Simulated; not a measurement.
`CC(=O)[O][SnH3]` + HI → `[SnH3][I]` + acetic acid at 400 K and 1 bar (ligand exchange at the Sn–O bond).

Computed with an electronic-structure code on PBE0-D4/def2-TZVP structures; ΔE is electronic, products minus reactants. CCSD(T)/CBS is the MP2 limit (def2-TZVPP, def2-QZVPP) plus CCSD(T) − MP2 in def2-TZVPP, frozen cores. def2 core potentials past Kr. For I, Sn outer-core shells are correlated without core-valence functions, which leaves a few kJ/mol of doubt a bond. Each species was taken in one conformer, which may not be the lowest. Close contacts that the SMILES don't draw, and that count in the energies: Sn···O 2.65 Å in `CC(=O)[O][SnH3]`.

```csv
species,CCSD(T)/CBS energy (Eh),H − E (kJ/mol),S (J/(mol·K))
`CC(=O)[O][SnH3]`,-444.10417,223.5,399.8
HI,-298.03592,25.7,215.0
`[SnH3][I]`,-513.29032,75.0,315.4
`CC(=O)O`,-228.87529,185.0,309.7
```

H − E and S are ideal-gas, rigid-rotor, harmonic terms from PBE0-D4/def2-TZVP, for one conformer and one mirror image of each species. 1 Eh = 2625.50 kJ/mol, R = 8.31446 J/(mol·K).

Question: By hand: ΔE, ΔH, ΔS and ΔG.

Answer: ΔE = (-513.29032) + (-228.87529) − (-444.10417) − (-298.03592) = -0.02552 Eh = -67.0 kJ/mol. Δ(H − E) = 75.0 + 185.0 − 223.5 − 25.7 = 10.8, so ΔH = -56.2 kJ/mol. ΔS = 315.4 + 309.7 − 399.8 − 215.0 = 10.3 J/(mol·K). ΔG = -56.2 − 400 × (10.3)/1000 = -60.3 kJ/mol.

Question: By hand: the equilibrium constant, and the temperature at which ΔG would vanish if ΔH and ΔS stayed fixed.

Answer: log₁₀ K = −ΔG/(RT ln 10) = 7.9. ΔH and −TΔS have one sign here, so there is no such temperature.

The number of gas molecules stays the same, so ΔS is small and ΔH decides. A doubt of 5 kJ/mol in ΔE shifts log₁₀ K by 0.7 here. Other conformers and mirror images would add mixing entropy, several J/(mol·K) or more a flexible species. These are equilibria of isolated gas molecules and say nothing of rates. Largest T1 diagnostic: 0.016 (customary marks: 0.02 for closed shells, 0.045 for open ones).

ΔS is within the doubt of such terms, so its sign, and with it that verdict, could turn.

Wall-clock times of runs on species here (2 to 11 atoms): PBE0-D4/def2-TZVPP single point (4 runs), 0.35 to 2.6 s each on 2 to 4 threads; CCSD(T)/def2-QZVPP single point, 2.6 s on 2 threads; MP2/def2-QZVPP single point (3 runs), 4.3 to 20 s each on 2 to 4 threads; PBE0-D4/def2-TZVP relaxation (4 runs), 2 to 70 s each on 2 to 4 threads; CCSD(T)/def2-TZVPP single point (4 runs), 0.8 s to 4.5 min each on 2 to 4 threads; PBE0-D4/def2-TZVP vibrational analysis (4 runs), 3.6 s to 2.5 min each on 2 to 4 threads. They ran on Arm Neoverse V1 or Arm Neoverse V2 (where recorded). Some hosts were shared, and the program was a development build.
